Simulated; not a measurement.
Bonds to the group Y in adamantane-like cage (HGe)3(YGe)O6. Gas-phase values, no solvent. Each species was relaxed from one start; no search for lower structures was made at this level. Strings in code marks are SMILES.

These are CAM-B3LYP-D3(BJ)/def2-SVP // PBE0-D3(BJ)/def2-SVP in values and carry that method's errors.

| species | HOMO (eV) | HOMO–LUMO gap (eV) | dipole moment (D) |
|---|---|---|---|
| Y = vinyl (adamantane-like cage (HGe)3(vinylGe)O6) | -9.92 | (withheld) | (withheld) |
| Y = 2,2,2-trifluoroethyl (adamantane-like cage (HGe)3(2,2,2-trifluoroethylGe)O6) | -10.36 | 11.22 | 1.77 |
| Y = cyclopentyl (adamantane-like cage (HGe)3(cyclopentylGe)O6) | -9.84 | 10.95 | – |
| Y = but-3-enyl (adamantane-like cage (HGe)3(but-3-enylGe)O6) | -8.89 | 9.86 | – |

Task: Fill in the missing entries.

Result: 
- Y = vinyl (adamantane-like cage (HGe)3(vinylGe)O6), HOMO–LUMO gap (eV): 10.29
- Y = vinyl (adamantane-like cage (HGe)3(vinylGe)O6), dipole moment (D): 1.32
